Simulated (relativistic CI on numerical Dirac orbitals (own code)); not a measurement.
# One change at a time: Cn85+

Base calculation: Dirac-Coulomb-Breit CI, KLI orbitals optimised for each configuration, model QED, unscaled Slater integrals.

CI space (outside the closed core [Ne]): 3s2 3p6 3d9, 3s2 3p5 3d10, 3s 3p6 3d10, 3s2 3p6 3d8 4s, 3s2 3p6 3d8 4p, 3s2 3p6 3d8 4d, 3s2 3p4 3d10 4s, 3s2 3p5 3d9 4s, 3s2 3p6 3d8 4f, 3s2 3p6 3d7 4s2, 3s2 3p4 3d10 4p, 3s2 3p5 3d9 4p, 3s2 3p6 3d7 4s 4p, 3s2 3p4 3d10 4d, 3s2 3p6 3d7 4s 4d, 3s2 3p6 3d8 5s. Levels of other configurations are missing.

Variants: (1) QED terms removed. Shifts of the energy above 3s2 3p6 3d9 2D_5/2, in eV, for the lowest level and the first level of each name with at least 55 % of one term (blank where a level changes its place among those of its configuration and J or its character, or is not in the variant):

```
                  Level     Base    Δ(1)
     3s2 3p6 3d9 2D_5/2     0.00    0.00
     3s2 3p6 3d9 2D_3/2   476.79   -0.90
   3s2 3p5 3d10 2P°_3/2  1154.76   +4.93
   3s2 3p5 3d10 2P°_1/2  3901.14   +6.14
  3s2 3p6 3d8 4s 4F_9/2  4010.36   -8.62
  3s2 3p6 3d8 4s 2F_7/2  4016.54   -8.61
  3s2 3p6 3d8 4s 2S_1/2  4067.33   -8.59
 3s2 3p6 3d8 4p 2P°_1/2  4267.32   -2.32
     3s 3p6 3d10 2S_1/2  4374.86  +23.62
  3s2 3p6 3d8 4s 4F_7/2  4487.70   -9.51
  3s2 3p6 3d8 4s 4F_5/2  4489.75   -9.50
  3s2 3p6 3d8 4s 2G_9/2  4510.29   -9.51
  3s2 3p6 3d8 4s 2G_7/2  4512.39   -9.50
  3s2 3p6 3d8 4s 2P_1/2  4519.77   -9.49
 3s2 3p6 3d8 4p 2H°_9/2  4709.78   -3.20
  3s2 3p6 3d8 4s 4F_3/2  4975.41  -10.40
 3s2 3p5 3d9 4s 4F°_9/2  5129.26   -3.67
 3s2 3p5 3d9 4s 2F°_7/2  5140.41   -3.69
 3s2 3p5 3d9 4s 4D°_7/2  5171.68   -3.53
 3s2 3p5 3d9 4s 2P°_1/2  5193.26   -3.47
 3s2 3p5 3d9 4s 2P°_3/2  5196.45   -3.56
3s2 3p6 3d8 4p 4G°_11/2  5218.51   -2.07
```

At this charge energies of transitions that change n are usually good to better than 1 %, and those within a shell (Δn = 0) to a few per cent.

Ionisation energy from the two ground configurations alone: base 12475.8 eV.

LS names give the leading component of a level, which can be under half, so a name can repeat, a term be missing and a line seem to break the LS rules.

Of two timed runs behind this, the shorter took 0.68 s of wall time and the longer 1 s, on one thread (processor not recorded).
